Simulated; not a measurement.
A set of 12 reactions (ligand exchange), with CCSD(T)/CBS values in kJ/mol:

```
                                                                    reaction      ΔE
                   `F[Si]S` + `[SiH3]N[SiH3]` → `F[Si]N([SiH3])[SiH3]` + H₂S   -23.6
                            `CB(F)O[SiH3]` + H₂Se → `CB(F)[SeH]` + `O[SiH3]`    77.1
                       `FB(Cl)OC(F)(F)F` + `C=N` → `C=NB(F)Cl` + `OC(F)(F)F`    32.2
                                   `CB(F)C(O)S` + `CCO` → `CCOB(C)F` + `OCS`  -140.2
    `CO[SiH2][S][GeH3]` + `O[SiH](O)O` → `CO[SiH2]O[SiH](O)O` + `[SH][GeH3]`   -58.9
    `BSC#C` + `[OH][Ga]([Cl])[O][SiH3]` → `B[O][Ga]([Cl])[O][SiH3]` + `C#CS`   -69.8
                             `CB(F)O[SiH3]` + `C=N` → `C=NB(C)F` + `O[SiH3]`    68.5
                                     `BCCN` + `NB(O)Cl` → `BOB(N)Cl` + `CCN`  -122.1
                                     `PBSP` + `O[SiH3]` → `[SiH3]OP` + `PBS`    16.9
`F[SiH](F)[SiH](Cl)Cl` + `C=C[SiH2]N` → `C=C[SiH2]N[SiH](Cl)Cl` + `F[SiH2]F`  -103.3
                       `CCO[SiH2]P` + `O[SiH2]F` → `F[SiH2]OP` + `CCO[SiH3]`    38.7
                    `FB1SC1[SiH3]` + `C#C[SeH]` → `C#C[Se][SiH3]` + `FB1CS1`   -57.5
```

Calculated with an electronic-structure code (gas phase, PBE0-D4/def2-TZVP geometries, no zero-point term in ΔE). CBS: MP2 limit from def2 TZ/QZ plus the TZ coupled-cluster correction, frozen cores. This one scheme is used for every species. DFT in def2-TZVPP. For Ga, Ge, Se outer-core shells are correlated without core-valence functions, which leaves a few kJ/mol of doubt a bond. Scalar relativity is left out up to krypton. Each species was taken in one conformer, which may not be the lowest. Close contacts that the SMILES don't draw, and that count in the energies: S···B 2.43 Å in `CB(F)C(O)S`.

Problem. Give the mean, mean absolute and largest difference (level minus CCSD(T)/CBS, kJ/mol) for: r2SCAN-D4, PBE0-D4, ωB97X-V, B2PLYP, PBE, PBE0, HF/def2-TZVPP, MP2/def2-TZVPP, SCS-MP2/def2-TZVPP, CCSD(T)/def2-TZVPP, HF/def2-QZVPP, SCS-MP2/def2-QZVPP, HF/CBS(def2), CCSD/CBS(def2). (Estimate.)

Solution. The calculation gave: 
```json
{"level": "r2SCAN-D4", "mean": "3.2", "mean absolute": "6.0", "largest": "18.0"}
{"level": "PBE0-D4", "mean": "4.6", "mean absolute": "9.1", "largest": "18.0"}
{"level": "ωB97X-V", "mean": "-0.5", "mean absolute": "3.0", "largest": "6.4"}
{"level": "B2PLYP", "mean": "-2.1", "mean absolute": "4.9", "largest": "-8.5"}
{"level": "PBE", "mean": "7.3", "mean absolute": "14.7", "largest": "32.2"}
{"level": "PBE0", "mean": "5.1", "mean absolute": "9.9", "largest": "22.5"}
{"level": "HF/def2-TZVPP", "mean": "-11.3", "mean absolute": "19.1", "largest": "-74.8"}
{"level": "MP2/def2-TZVPP", "mean": "0.0", "mean absolute": "3.8", "largest": "16.8"}
{"level": "SCS-MP2/def2-TZVPP", "mean": "-3.1", "mean absolute": "4.0", "largest": "-9.9"}
{"level": "CCSD(T)/def2-TZVPP", "mean": "-0.5", "mean absolute": "2.4", "largest": "-3.6"}
{"level": "HF/def2-QZVPP", "mean": "-12.1", "mean absolute": "20.1", "largest": "-75.1"}
{"level": "SCS-MP2/def2-QZVPP", "mean": "-3.0", "mean absolute": "3.2", "largest": "-9.7"}
{"level": "HF/CBS(def2)", "mean": "-12.2", "mean absolute": "20.2", "largest": "-75.1"}
{"level": "CCSD/CBS(def2)", "mean": "-2.0", "mean absolute": "3.1", "largest": "-13.8"}
```

The largest T1 diagnostic in the set is 0.016, for `PBSP` (customary mark 0.02).

CCSD(T)/CBS is a level of theory with its own doubt, and the functionals carry their triple-zeta basis error, so these figures describe this set and don't rank the functionals.

Wall-clock times of runs on species here (3 to 15 atoms): PBE0-D4/def2-TZVPP single point (44 runs), 0.25 to 8.5 s each on 2 to 4 threads, plus one NVIDIA H100 GPU for 5 of the runs; r2SCAN-D4/def2-TZVPP single point (44 runs), 0.45 to 12 s each on 2 to 4 threads, plus one NVIDIA H100 GPU for 5 of the runs; CCSD(T)/def2-QZVPP single point (7 runs), 2.4 s to 2.2 min each on 2 to 4 threads, plus one NVIDIA H100 GPU for 2 of the runs; MP2/def2-QZVPP single point (37 runs), 2.5 to 51 s each on 2 to 4 threads, plus one NVIDIA H100 GPU for 7 of the runs; CCSD(T)/def2-TZVPP single point (44 runs), 0.3 s to 7.2 min each on 2 to 4 threads, plus one NVIDIA H100 GPU for 8 of the runs; PBE0-D4/def2-TZVP vibrational analysis (36 runs), 2.9 s to 5.3 min each on 2 to 4 threads, plus one NVIDIA H100 GPU for 2 of the runs. They ran on various AMD EPYC, Arm Neoverse and Intel Xeon processors (where recorded). Some hosts and some GPUs were shared, so the times are rough. The program was a development build.
